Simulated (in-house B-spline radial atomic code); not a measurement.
Settings and results of a run for the tennessine ion Ts⁺. Method: Dirac-Hartree-Fock, average of configuration, Fermi nucleus of rms radius 6.1289 fm, speed of light scaled by 1.02. Calculated with a B-spline radial code for spherical atoms.

Command:
```bash
python run_scf.py task.json out
```
Settings (nuclear radius in fm, mass in u):
```
Z                117
configuration    [Rn] 5f14 6d10 7s2 7p4
hamiltonian      dirac
method           hf
spin_polarised   False
nucleus          fermi
rms_radius       6.1289
atomic_mass      294.21084
speed_of_light   139.776719066
```

Output (hartree, bohr):
```
 radial grid: 80 intervals, B-splines of order 8, outer radius 60 bohr

 iter        energy (Eh)    residual
    1      -52963.737814    4.64e+00
    2      -52973.947758    3.71e-01
    3      -52974.433219    1.44e-01
    4      -52974.490813    5.95e-02
    5      -52974.498558    1.13e-02
    6      -52974.499258    1.14e-03
    7      -52974.499269    6.70e-05
    8      -52974.499269    1.49e-05
    9      -52974.499269    4.97e-06
   10      -52974.499269    3.92e-07

 total energy                    -52974.49927
 kinetic                           77585.8887
 electron-nucleus                -148422.7558
 electron-electron                 17862.3678

 orbital      occ     eigenvalue          <r>       <r^2>       <1/r>       r_max    small
 1s1/2      2.000     -7867.5272   0.00918435 0.000124125     201.842    0.004834  2.19e-01
 2s1/2      2.000     -1632.8501    0.0375915  0.00175014     54.6187     0.03233  5.45e-02
 2p1/2      2.000     -1593.7028    0.0289102  0.00111055     55.7278     0.02067  5.54e-02
 2p3/2      4.000     -1115.9352    0.0424896  0.00220856     30.2087     0.03291  4.10e-02
 3s1/2      2.000      -447.5034     0.099957   0.0116188     18.9936     0.09347  1.92e-02
 3p1/2      2.000      -427.8819    0.0920952   0.0100783     19.1539     0.08467  1.94e-02
 3p3/2      4.000      -310.7374     0.116154    0.015759     12.3907      0.1082  1.51e-02
 3d3/2      4.000      -279.6353    0.0989041    0.011504     12.2675     0.08159  1.50e-02
 3d5/2      6.000      -260.2839     0.105355   0.0129311     11.3141     0.08728  1.41e-02
 4s1/2      2.000      -133.5225     0.214155   0.0520153     8.04693       0.207  7.55e-03
 4p1/2      2.000      -123.6801     0.209336   0.0501572     8.00574      0.2011  7.51e-03
 4p3/2      4.000       -89.5047     0.251912   0.0722336     5.75054      0.2432  5.94e-03
 4d3/2      4.000       -74.0485      0.24296   0.0680562     5.57656      0.2293  5.69e-03
 4d5/2      6.000       -68.6171     0.254164   0.0742582     5.23314      0.2401  5.36e-03
 5s1/2      2.000       -37.5851     0.422287    0.199601     3.70637      0.4107  2.88e-03
 5p1/2      2.000       -33.0009     0.427535    0.205512     3.61434      0.4131  2.78e-03
 5p3/2      4.000       -22.9764     0.507734    0.289245     2.75989      0.4896  2.16e-03
 4f5/2      6.000       -48.3737     0.233083   0.0625132     5.01798      0.1951  4.99e-03
 4f7/2      8.000       -46.7625     0.238262   0.0651763     4.89071      0.1996  4.86e-03
 5d3/2      4.000       -16.1391      0.53185    0.320169      2.5618      0.5025  1.92e-03
 5d5/2      6.000       -14.6899     0.555031    0.348329     2.42223      0.5238  1.79e-03
 6s1/2      2.000        -8.4835     0.842853    0.791522     1.69836      0.8013  9.27e-04
 6p1/2      2.000        -6.6562     0.888156    0.882279     1.59688      0.8335  8.39e-04
 6p3/2      4.000        -4.2333       1.0869     1.32062     1.21941       1.005  5.71e-04
 5f5/2      6.000        -6.3207     0.619228    0.441933     2.08594      0.5509  1.38e-03
 5f7/2      8.000        -5.9860     0.632694    0.461232     2.03417       0.562  1.33e-03
 6d3/2      4.000        -1.8756      1.30199      1.9213     1.00329       1.146  3.99e-04
 6d5/2      6.000        -1.6441      1.37929     2.15725    0.937775       1.206  3.52e-04
 7s1/2      2.000        -1.3885      1.91718     4.12076    0.689842       1.721  1.97e-04
 7p1/2      1.333        -0.8944      2.18496     5.37782    0.598237       1.918  1.49e-04
 7p3/2      2.667        -0.5508      2.88221     9.38189    0.437534       2.484  8.13e-05
```


For the Dirac Hamiltonian the kinetic term is c α·p + (β - 1)c².

The calculation behind this took 1.4 s (wall time) on one thread (processor not recorded).
